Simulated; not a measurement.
A structure relaxed at PBE0-D4/def2-TZVP, charge 0, multiplicity 1:

```xyz
7

F    -0.912    1.434   -0.345
C    -0.267    0.254   -0.252
S     0.576   -0.199   -1.752
O    -1.162   -0.807    0.220
B    -0.184   -0.466    1.069
Cl    0.367   -0.888    2.626
H     1.581    0.671   -1.566
```

Problem. Give its formula and SMILES.

Solution. CHBClFOS, `FC1(S)OB1Cl`.

Problem. Summarise the bond lengths by kind.

Solution. 1 × C–F 1.348 Å; 1 × C–S 1.780 Å; 1 × C–O 1.466 Å; 1 × B–C 1.507 Å; 1 × H–S 1.343 Å; 1 × B–O 1.339 Å; 1 × B–Cl 1.705 Å.

Computed with an electronic-structure code.

Wall times of runs on this molecule (7 atoms): PBE0-D4/def2-TZVP relaxation, 2.8 min; PBE0-D4/def2-TZVP vibrational analysis, 6.5 min. They ran on 4 threads (processor not recorded). The program was a development build.
